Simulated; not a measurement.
Two members of one family (Series SiHMe2X), computed with an electronic-structure code in the gas phase; def2 core potentials for I, no spin–orbit coupling. The two geometries come from different levels. Binding counts from free atoms in the multiplicity of their measured ground term, without zero-point energy. The structures are stationary points that may keep the symmetry of their start.

First: SiHMe2Br (singlet, charge 0, r2SCAN-D4/def2-SVP geometry).

```xyz
11

Si   -0.367    0.559   -0.115
H    -0.052    1.948   -0.560
C     0.467    0.184    1.515
H     0.163    0.901    2.293
H     1.563    0.240    1.406
H     0.207   -0.829    1.864
C     0.081   -0.678   -1.443
H    -0.441   -0.457   -2.386
H    -0.190   -1.700   -1.134
H     1.167   -0.653   -1.637
Br   -2.596    0.484    0.197
```

| level | HOMO (eV) | LUMO (eV) | gap (eV) | binding per atom (eV) |
| --- | --- | --- | --- | --- |
| PBE-D4/def2-SVP | -6.62 | -0.14 | 6.48 | 3.72 |
| B97M-V/def2-TZVP | -7.22 | -0.04 | 7.17 | 3.70 |
| B3LYP-D4/def2-TZVP | -7.83 | 0.28 | 8.11 | 3.68 |
| PBE0-D4/def2-TZVP | -8.08 | 0.51 | 8.59 | 3.70 |
| LC-ωPBE/def2-TZVP | -10.79 | 2.75 | 13.54 | 3.67 |

Second: SiHMe2I (singlet, charge 0, PBE-D4/def2-SVP geometry).

```xyz
11

Si   -0.189    0.277    0.580
H    -0.798    1.582    1.014
C     1.498    0.559   -0.206
H     2.178    1.089    0.489
H     1.386    1.174   -1.125
H     1.967   -0.406   -0.486
C    -1.361   -0.663   -0.553
H    -2.339   -0.834   -0.061
H    -0.933   -1.646   -0.832
H    -1.535   -0.079   -1.482
I     0.126   -1.053    2.662
```

Q: Estimate the same table for the second.

A: 
```tsv
level	HOMO (eV)	LUMO (eV)	gap (eV)	binding per atom (eV)
PBE-D4/def2-SVP	-6.12	-0.92	5.20	3.66
B97M-V/def2-TZVP	-6.55	-0.76	5.79	3.63
B3LYP-D4/def2-TZVP	-7.13	-0.43	6.70	3.62
PBE0-D4/def2-TZVP	-7.38	-0.21	7.16	3.63
LC-ωPBE/def2-TZVP	-9.97	1.94	11.91	3.60
```

Wall-clock times with 11 atoms in the input: PBE-D4/def2-SVP single point (2 runs), 1.1 s each; B3LYP-D4/def2-TZVP single point (2 runs), 2.3 to 2.6 s each; LC-wPBE/def2-TZVP single point (2 runs), 2.3 to 2.6 s each; B97M-V/def2-TZVP single point (2 runs), 4.8 to 9 s each; PBE-D4/def2-SVP relaxation, 7.5 s; r2SCAN-D4/def2-SVP relaxation, 7.5 s; PBE0-D4/def2-TZVP single point (6 runs), 3.2 to 16 s each. They ran on 4 threads of Arm Neoverse V1 or Intel Xeon at 2.7 GHz. The times give a sense of scale, and aren't a controlled comparison. The hosts were shared with other jobs. The program was a development build.
